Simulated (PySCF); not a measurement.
**A small calculation by hand: chemical shift, span and skew from a shielding tensor**

bifluoride (F2H), SMILES F.[F-] (of its parts, which are bonded in the computed structure), charge -1, multiplicity 1. Atoms are numbered in the order given.

```xyz
3

F      0.0000     0.0000    -1.1602
H      0.0000     0.0000     0.0000
F      0.0000     0.0000     1.1602
```
Charge -1, spin multiplicity 1.

The structure is a stationary point at PBE-D3(BJ)/def2-TZVPD.

GIAO shieldings from HF/pcSseg-2 in PySCF, non-relativistic, no solvent. The symmetric part of the tensor of F1 has the principal values 371.5, 371.5, 484.4 ppm. The same nucleus in CFCl3 has σ = 237.3 ppm at this level (PySCF, at its B3LYP-D3(BJ)/def2-TZVP geometry).

Work out the isotropic shielding, the ¹⁹F shift against CFCl3, the span and the skew.


σ(iso) = (σ11 + σ22 + σ33)/3 = 409.1 ppm. δ = σ(ref) − σ(iso) = 237.3 − (409.1) = -171.8 ppm.
Span Ω = σ33 − σ11 = 112.9 ppm. Skew κ = 3(σ(iso) − σ22)/Ω = 1.00, an axial tensor. Tumbling in solution averages the tensor to δ; in a static solid the shielding alone would spread this spin-1/2 line over Ω.
